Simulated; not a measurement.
Th, configuration [Rn] 6d2 7s2 (the NIST ground configuration).

All-electron calculation, Dirac Kohn-Sham, BLYP, spin-unpolarised, spherical densities, finite nucleus; open shells are shared between the two j in proportion to 2j + 1; Fermi nuclear charge, rms radius 5.7848 fm. Program: a radial shooting solver on a logarithmic mesh with Libxc functionals.

Energy parts (eV):
| part | energy |
|---|---|
| total | -721737.69 |
| kinetic | 872799.79 |
| electron-nucleus | -1852163.33 |
| Hartree | 270158.49 |
| exchange-correlation | -12532.63 |

Orbitals (lengths in bohr, moments of r in powers of bohr; <r^-3> diverges for s and p1/2; r(90%) holds 90 % of the orbital's charge):
\begin{tabular}{lrrrrrr}
orbital & occ. & eigenvalue (eV) & <r^2> & <r^-3> & <1/r> & r(90%) \\ \hline
1s1/2 & 2 & -109673.2 & 0.0002787 & - & 117.8 & 0.0261 \\
2s1/2 & 2 & -20316.90 & 0.004120 & - & 29.66 & 0.0924 \\
2p1/2 & 2 & -19595.80 & 0.002849 & - & 29.63 & 0.0801 \\
2p3/2 & 4 & -16162.38 & 0.004017 & 32630 & 22.22 & 0.0933 \\
3s1/2 & 2 & -5090.636 & 0.02664 & - & 10.82 & 0.225 \\
3p1/2 & 2 & -4758.829 & 0.02397 & - & 10.73 & 0.216 \\
3p3/2 & 4 & -3972.524 & 0.03013 & 8015 & 8.776 & 0.241 \\
3d3/2 & 4 & -3435.661 & 0.02267 & 1423 & 8.679 & 0.216 \\
3d5/2 & 6 & -3274.260 & 0.02432 & 1109 & 8.275 & 0.223 \\
4s1/2 & 2 & -1278.999 & 0.1243 & - & 4.632 & 0.475 \\
4p1/2 & 2 & -1129.778 & 0.1243 & - & 4.525 & 0.479 \\
4p3/2 & 4 & -927.1086 & 0.1525 & 2086 & 3.850 & 0.530 \\
4d3/2 & 4 & -686.2733 & 0.1530 & 345.2 & 3.667 & 0.540 \\
4d5/2 & 6 & -648.7812 & 0.1622 & 262.0 & 3.526 & 0.556 \\
4f5/2 & 6 & -332.8627 & 0.1589 & 63.48 & 3.248 & 0.572 \\
4f7/2 & 8 & -323.3055 & 0.1635 & 59.58 & 3.195 & 0.580 \\
5s1/2 & 2 & -281.2863 & 0.5451 & - & 2.036 & 0.987 \\
5p1/2 & 2 & -224.3369 & 0.5963 & - & 1.925 & 1.04 \\
5p3/2 & 4 & -177.8480 & 0.7324 & 476.6 & 1.678 & 1.15 \\
5d3/2 & 4 & -94.2024 & 0.9487 & 64.06 & 1.452 & 1.33 \\
5d5/2 & 6 & -87.3645 & 1.009 & 48.00 & 1.401 & 1.37 \\
6s1/2 & 2 & -45.3939 & 2.639 & - & 0.8642 & 2.18 \\
6p1/2 & 2 & -28.9566 & 3.321 & - & 0.7653 & 2.47 \\
6p3/2 & 4 & -21.1010 & 4.265 & 77.90 & 0.6637 & 2.81 \\
7s1/2 & 2 & -4.2458 & 18.90 & - & 0.3086 & 5.98 \\
6d3/2 & 0.8 & -3.2075 & 11.14 & 5.032 & 0.4225 & 4.77 \\
6d5/2 & 1.2 & -2.6904 & 12.55 & 3.535 & 0.3989 & 5.08 \\
7p1/2 & 0 & -1.5784 & 34.07 & - & 0.2306 & 8.18 \\
7p3/2 & 0 & -1.0156 & 47.85 & 5.274 & 0.1943 & 9.73 \\
\end{tabular}

The highest occupied level is 6d5/2 at -2.690 eV. Summed over all electrons, <r^2> = 111.2 bohr^2, which gives a Langevin (diamagnetic) susceptibility term of -88.1 x 10^-6 cm^3/mol. For comparison, the ionisation energy in NIST's Atomic Spectra Database is 6.307 eV (measured). In exact Kohn-Sham theory the highest level is minus the ionisation energy, but local and semilocal functionals leave it too shallow, through self-interaction and a potential that decays too fast; potentials with the right tail come closer. The electron density at the nucleus is 5.219e+06 e/bohr^3.

Beside tabulated values, note that spin-unpolarised runs miss the spin-polarisation part of the exchange energy of open shells.

Time and hardware: the run behind this took 0.2 s of wall time on one thread (processor not recorded).
